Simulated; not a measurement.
Consider the cleavage of the B–Si bond: `CB[SiH2]Cl` + `NCS` → `CBSCN` + `[SiH3]Cl`.

Isolated molecules relaxed with PBE0-D4/def2-TZVP; ΔE leaves out vibrations. CCSD(T)/CBS adds triple-zeta CCSD(T) − MP2 to the extrapolated MP2 energy (def2 sets, frozen cores). This one scheme is used for every species. DFT in def2-TZVPP. One conformer a species, not always the lowest.

| level | ΔE (kcal/mol) |
| --- | --- |
| PBE0-D4 | -32.3 |
| B2PLYP | -33.4 |
| HF/def2-QZVPP | -30.3 |
| CCSD/CBS(def2) | -31.4 |

**Question.** What does CCSD(T)/CBS give? (Estimate.)

**Answer.** The calculation gave: -32.4 kcal/mol. The listed levels differ from it by 0.1, -1.0, 2.1, 1.0 kcal/mol.

Largest T1 diagnostic among the species: 0.013.

In def2-TZVPP, CCSD(T) changes the Hartree–Fock value by −2.4 kcal/mol (the triples alone add −1.1 kcal/mol) and MP2 changes it by −4.6 kcal/mol.

CCSD(T)/CBS has its own doubt, a few kJ/mol and more with outer-core shells, so smaller differences from it don't rank the levels.

Wall-clock times of runs on species here (5 to 13 atoms): PBE0-D4/def2-TZVPP single point (4 runs), 1.1 to 4.7 s each; CCSD(T)/def2-TZVPP single point (4 runs), 2.6 s to 2.8 min each. They ran on 2 to 4 threads of Arm Neoverse V1 or Arm Neoverse V2 (where recorded). Some hosts were shared, and the program was a development build.
